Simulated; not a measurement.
Reactions of `F[SiH](F)[SeH]`.

Calculated with an electronic-structure code (gas phase, PBE0-D4/def2-TZVP geometries, no zero-point term in ΔE). CCSD(T)/CBS adds triple-zeta CCSD(T) − MP2 to the extrapolated MP2 energy (def2 sets, frozen cores). This one scheme is used for every species, atoms too. Functionals use def2-TZVPP. No spin–orbit coupling; open shells (•) take unrestricted orbitals. Spin–orbit coupling would lower the free atoms: a little for F. def2 core potentials past Kr. Bonds to Br, Se, Sn are less sure, by a few kJ/mol each and by 10 to 20 or more in all where they break to atoms, as the def2 sets lack core-valence functions. Scalar relativity is left out up to krypton. Each species was taken in one conformer, which may not be the lowest.

```
                                                                     reaction  PBE-D4 (kJ/mol)  CCSD/CBS(def2) (kJ/mol)
        `F[SiH](F)[SeH]` + `[CH3][AlH][OH]` → `[CH3][AlH][O][SiH](F)F` + H₂Se              -73                      -95
                                 `F[SiH](F)[SeH]` + H₂S → `F[SiH](F)S` + H₂Se               -1                        0
                     `F[SiH](F)[SeH]` + `CC(=O)O` → `CC(=O)O[SiH](F)F` + H₂Se              -24                      -43
`F[SiH](F)[SeH]` + `[CH3][AlH][CH]=N` → `[CH3][AlH][C](=N)[SeH]` + `F[SiH2]F`               54                       70
                 `F[SiH](F)[SeH]` + `CO[SiH2]S` → `CO[SiH2]S[SiH](F)F` + H₂Se              -12                      -10
              `F[SiH](F)[SeH]` + `B1O[SiH2]1` → `[SeH][SiH]1BO1` + `F[SiH2]F`               -8                       -9
    `F[SiH](F)[SeH]` + `[Cl][SnH2][Cl]` → `[Cl][SnH]([Cl])[SeH]` + `F[SiH2]F`              -14                      -22
                               `F[SiH](F)[SeH]` + F• → `F[Si](F)[SeH]`• + H–F             -211                     -170
                 `F[SiH](F)[SeH]` + `[SiH3]Br` → `[SeH][SiH2]Br` + `F[SiH2]F`               -1                       -2
                         `F[SiH](F)[SeH]` + `OPO` → `OP(O)[SeH]` + `F[SiH2]F`               25                       37
```

**Question.** Give the CCSD(T)/CBS values in the same order. (Estimate.)

**Answer.** Computed: -91, 0, -41, 65, -12, -10, -22, -178, -3, 34 kJ/mol.

Largest T1 diagnostic: 0.017, for `B1O[SiH2]1`.

Wall times of runs on species here (2 to 13 atoms): PBE-D4/def2-TZVPP single point (23 runs), 0.2 to 8.1 s each on 2 to 4 threads, plus one NVIDIA H100 GPU for 2 of the runs; PBE0-D4/def2-TZVPP single point (23 runs), 0.15 to 11 s each on 2 to 4 threads, plus one NVIDIA H100 GPU for 2 of the runs; PBE0-D4/def2-TZVP relaxation (23 runs), 0.6 s to 2.5 min each on 2 to 4 threads, plus one NVIDIA H100 GPU for 3 of the runs; PBE0-D4/def2-TZVP vibrational analysis (19 runs), 1.2 s to 2.1 min each on 2 to 4 threads, plus one NVIDIA H100 GPU for 2 of the runs. They ran on various AMD EPYC, Arm Neoverse and Intel Xeon processors (where recorded). Some hosts and some GPUs were shared with other jobs. The program was a development build.
